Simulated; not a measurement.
Reactions of C2H6O2Sn (`OC(O)=[CH][SnH3]`).

Computed with an electronic-structure code on PBE0-D4/def2-TZVP structures; ΔE is electronic, products minus reactants. CCSD(T)/CBS adds triple-zeta CCSD(T) − MP2 to the extrapolated MP2 energy (def2 sets, frozen cores). This one scheme is used for every species. DFT in def2-TZVPP. B3LYP here is the variant with VWN-RPA as its local correlation; programs differ in this. def2 core potentials past Kr. For Sn outer-core shells are correlated without core-valence functions, which leaves a few kJ/mol of doubt a bond. Each species was taken in one conformer, which may not be the lowest.

```json
{"reaction": "`OC(O)=[CH][SnH3]` + `C[Si](Cl)(Cl)Cl` → `Cl[Si](Cl)(Cl)[SnH3]` + `CC=C(O)O`", "B3LYP-D4 (eV)": "0.23", "ωB97X-V (eV)": "0.31", "CCSD(T)/CBS(def2) (eV)": "0.33"}
{"reaction": "`OC(O)=[CH][SnH3]` + `[CH3][Al]([CH3])[Cl]` → `[CH3][Al]([CH3])[SnH3]` + `OC(O)=CCl`", "B3LYP-D4 (eV)": "1.88", "ωB97X-V (eV)": "1.93", "CCSD(T)/CBS(def2) (eV)": "1.98"}
{"reaction": "`OC(O)=[CH][SnH3]` + `CC=O` → `C[C](=O)[SnH3]` + `C=C(O)O`", "B3LYP-D4 (eV)": "0.14", "ωB97X-V (eV)": "0.23", "CCSD(T)/CBS(def2) (eV)": "0.25"}
{"reaction": "`OC(O)=[CH][SnH3]` + `CC` → `[CH3][SnH3]` + `CC=C(O)O`", "B3LYP-D4 (eV)": "0.10", "ωB97X-V (eV)": "0.11", "CCSD(T)/CBS(def2) (eV)": "0.12"}
{"reaction": "`OC(O)=[CH][SnH3]` + `N=C=O` → `O=C=[N][SnH3]` + `C=C(O)O`", "B3LYP-D4 (eV)": "-0.56", "ωB97X-V (eV)": "-0.56", "CCSD(T)/CBS(def2) (eV)": "-0.52"}
{"reaction": "`OC(O)=[CH][SnH3]` + `CCSC` → `CC[S][SnH3]` + `CC=C(O)O`", "B3LYP-D4 (eV)": "-0.71", "ωB97X-V (eV)": "-0.65", "CCSD(T)/CBS(def2) (eV)": "-0.67"}
{"reaction": "`OC(O)=[CH][SnH3]` + `NCF` → `FC[NH][SnH3]` + `C=C(O)O`", "B3LYP-D4 (eV)": "0.00", "ωB97X-V (eV)": "0.02", "CCSD(T)/CBS(def2) (eV)": "0.05"}
{"reaction": "`OC(O)=[CH][SnH3]` + `FCC(F)F` → `FC[CH](F)[SnH3]` + `OC(O)=CF`", "B3LYP-D4 (eV)": "0.80", "ωB97X-V (eV)": "0.88", "CCSD(T)/CBS(def2) (eV)": "0.90"}
{"reaction": "`OC(O)=[CH][SnH3]` + `OC(F)(F)F` → `FC(F)(F)[O][SnH3]` + `C=C(O)O`", "B3LYP-D4 (eV)": "-0.55", "ωB97X-V (eV)": "-0.53", "CCSD(T)/CBS(def2) (eV)": "-0.46"}
{"reaction": "`OC(O)=[CH][SnH3]` + CH₃OH → `COC=C(O)O` + `[SnH4]`", "B3LYP-D4 (eV)": "0.59", "ωB97X-V (eV)": "0.60", "CCSD(T)/CBS(def2) (eV)": "0.78"}
```

Largest T1 diagnostic: 0.018, for `N=C=O`.

Wall times of runs on species here (4 to 13 atoms): PBE0-D4/def2-TZVPP single point (26 runs), 0.6 to 12 s each; B3LYP-D4/def2-TZVPP single point (26 runs), 0.8 to 18 s each; wB97X-V/def2-TZVPP single point (26 runs), 2 to 21 s each; PBE0-D4/def2-TZVP relaxation (26 runs), 2.6 s to 1.8 min each; PBE0-D4/def2-TZVP vibrational analysis (19 runs), 16 s to 6.9 min each; CCSD(T)/def2-TZVPP single point (26 runs), 3.2 s to 6.6 min each. They ran on 2 to 4 threads of various AMD EPYC, Arm Neoverse and Intel Xeon processors (where recorded). Some hosts were shared with other jobs. The program was a development build.
